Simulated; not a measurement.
`F[B]([AlH2])[SiH3]` + `CSCN` → `NC[S][AlH2]` + `CB(F)[SiH3]`  (formal exchange of groups at the Al–B bond)

Program: an electronic-structure code. Geometries: PBE0-D4/def2-TZVP. ΔE: electronic, gas phase. CCSD(T)/CBS adds triple-zeta CCSD(T) − MP2 to the extrapolated MP2 energy (def2 sets, frozen cores). DFT in def2-TZVPP. Each species was taken in one conformer, which may not be the lowest.

`F[B]([AlH2])[SiH3]`:

Cartesian coordinates in Å:
```
F -0.270 0.991 -1.920
B -0.189 0.329 -0.767
Al -1.618 -1.242 -0.324
Si 1.311 0.839 0.535
H -2.976 -0.911 0.441
H -1.300 -2.761 -0.678
H 2.201 -0.350 0.689
H 2.140 2.015 0.151
H 0.701 1.091 1.874
```

`CSCN`:

```xyz
11

C    -0.076    0.639   -1.525
S    -1.350    0.043   -0.408
C    -0.313   -0.860    0.793
N     0.583   -0.102    1.617
H     0.614    1.322   -1.024
H     0.479   -0.190   -1.969
H    -0.577    1.189   -2.322
H     0.256   -1.617    0.249
H    -1.036   -1.384    1.422
H     1.326    0.316    1.073
H     0.093    0.644    2.096
```

`NC[S][AlH2]`:

```xyz
10

N     1.245   -1.377    0.121
C     0.991    0.038    0.045
S    -0.051    0.417   -1.414
Al   -1.916    0.990   -0.467
H     0.409   -1.886    0.378
H     1.964   -1.577    0.804
H     1.938    0.555   -0.119
H     0.513    0.479    0.929
H    -3.119    1.427   -1.394
H    -1.974    0.933    1.117
```

`CB(F)[SiH3]`:

Cartesian coordinates in Å:
```
C -0.373 1.511 -0.371
B 0.399 0.172 -0.553
F 1.291 0.072 -1.537
Si 0.154 -1.488 0.617
H -0.214 1.899 0.642
H -0.097 2.279 -1.096
H -1.453 1.329 -0.438
H -0.322 -2.634 -0.209
H -0.835 -1.257 1.706
H 1.450 -1.882 1.239
```

| species | PBE0-D4 energy (Eh) |
| --- | --- |
| `F[B]([AlH2])[SiH3]` | -659.30773 |
| `CSCN` | -533.13603 |
| `NC[S][AlH2]` | -736.80074 |
| `CB(F)[SiH3]` | -455.71987 |

Problem. Work out ΔE.

Solution. ΔE = (-736.80074) + (-455.71987) − (-659.30773) − (-533.13603) = -0.07685 Eh = -201.8 kJ/mol. CCSD(T)/CBS gives -207.1 kJ/mol.

Largest T1 diagnostic among the species: 0.015.

From PBE to PBE0 (25 % exact exchange), in def2-TZVPP and without D4, ΔE moves by −6.8 kJ/mol. Leaving LDA and LC-ωPBE aside and taking each functional with its dispersion term where it has one, the values, not all of them listed here, spread over 23.7 kJ/mol, from B97M-V to revPBE-D4. LDA lies −8.4 kJ/mol from PBE without D4.

Wall-clock times of runs on species here (9 to 11 atoms): revPBE-D4/def2-TZVPP single point (4 runs), 2.6 to 3.2 s each; PBE-D4/def2-TZVPP single point (4 runs), 3.1 to 4 s each; PBE0-D4/def2-TZVPP single point (4 runs), 3.4 to 4 s each; B97M-V/def2-TZVPP single point (4 runs), 12 to 13 s each; PBE0-D4/def2-TZVP vibrational analysis (4 runs), 2.2 to 3.2 min each; CCSD(T)/def2-TZVPP single point (4 runs), 74 s to 7.8 min each. They ran on 2 threads of Arm Neoverse V1 or Intel Xeon 6975P-C (where recorded). Some hosts were shared with other jobs. The program was a development build.
